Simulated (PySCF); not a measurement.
**Substituent chemical shifts**

Parent skeleton `[CH3:1][SiH:2]1[CH:3]=[CH:4][O:5][CH2:6]1`; one hydrogen on atom 6 is replaced by X. Hydrogens on one atom are averaged.

PySCF 2.14 calculation with GFN2-xTB geometry and PBE0/pcSseg-1 with gauge-including orbitals; no relativistic terms, one conformer, equivalent nuclei averaged, isolated molecule.

Chemical shifts δ = σref − σ; 13C (σ = 186.93 ppm), 29Si (σ = 349.16 ppm), 1H (σ = 31.72 ppm) against TMS; 17O (σ = 336.08 ppm) against H2O, all at this level.

Question: Give δ (ppm) for X = CH3, C(S)CH3, CHF2, SOCH3, CH2F, CH2Cl, vinyl.

Answer: 
```
      X                         SMILES    C1    Si2    C3     C4     O5    C6  H(C1)  H(Si2)  H(C3)
    CH3           C[C@@H]1OC=C[Si@H]1C  -1.7   -3.2  91.9  171.1  186.1  70.5   0.27    4.82   4.66
C(S)CH3      CC(=S)[C@@H]1OC=C[Si@H]1C  -0.4   14.7  95.0  171.4  183.7  96.3   0.52    4.83   4.81
   CHF2       C[Si@@H]1C=CO[C@H]1C(F)F  -1.4  -13.5  94.9  171.1  160.3  76.8   0.37    5.33   4.82
  SOCH3  C[Si@@H]1C=CO[C@H]1[S@@](C)=O  -1.4  -19.1  99.3  169.3  169.2  99.2   0.39    5.76   5.11
   CH2F         C[Si@@H]1C=CO[C@@H]1CF  -5.0   -9.3  94.5  170.4  159.0  69.6   0.44    5.20   4.87
  CH2Cl         C[Si@@H]1C=CO[C@H]1CCl  -1.3   -3.7  94.6  170.0  173.8  75.7   0.38    5.10   4.79
  vinyl         C=C[C@@H]1OC=C[Si@H]1C  -1.8    1.0  93.5  171.4  177.6  78.8   0.34    4.88   4.75
```

Question: Which position responds most, and to which substituents?

Answer: Si2: from -19.1 ppm with SOCH3 to 14.7 ppm with C(S)CH3.

Experimental scales use liquid or dissolved standards, which lie at an offset from isolated H2O (liquid H2O: subtract about 36 ppm).

Time and hardware: 7 timed runs behind this (PBE0/pcSseg-1 NMR shielding; inputs of 17 to 19 atoms) needed 31 s to 3 min of wall time each (median 89 s), on one thread of AMD EPYC or Arm Neoverse V2. The hosts were shared with other jobs.
